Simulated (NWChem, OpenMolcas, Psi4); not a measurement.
# How basis sets differ on CH6AlNO (SMILES [CH3][Al]([NH2])[OH])

The species is CH6AlNO (10 atoms), meant as a singlet with charge 0. As SMILES, `[CH3][Al]([NH2])[OH]`. The coordinates come from a PBE0-D4/def2-TZVP relaxation. This is one conformer, not always the lowest.

```xyz
10

C    -1.2563    1.0594   -0.0799
Al    0.3601   -0.0118   -0.1539
N     0.4975   -1.5534    0.7068
O     1.6658    0.5715   -1.0744
H    -1.6278    1.2769   -1.0853
H    -1.0647    2.0236    0.3999
H    -2.0580    0.5656    0.4747
H    -0.2398   -1.9508    1.2658
H     1.3013   -2.1590    0.7195
H     2.5049    0.1267   -1.1701
```

Quantity: the dipole moment, in D. The values are calculated.

```csv
level,kind,program,value (D),CPU time
HF/ANO-L-MB,Hartree–Fock,OpenMolcas,2.21,–
HF/ANO-R0 (sfX2C),Hartree–Fock,OpenMolcas,2.28,–
HF/ANO-RCC-MB (DKH2),Hartree–Fock,OpenMolcas,2.33,–
HF/STO-3G,Hartree–Fock,OpenMolcas,1.50,–
HF/3-21G,Hartree–Fock,Psi4,2.47,1.7 s
HF/6-31G* (spherical functions),Hartree–Fock,OpenMolcas,2.17,–
HF/def2-SVP,Hartree–Fock,NWChem,2.16,–
```

The values span 1.50 to 2.47 D. Magnitudes only. Sets without polarisation functions give poor dipoles. CPU times are rough (shared hosts).

Hardware for the timed runs behind this: one thread of various AMD EPYC and Intel Xeon processors. The machines were shared with other jobs.
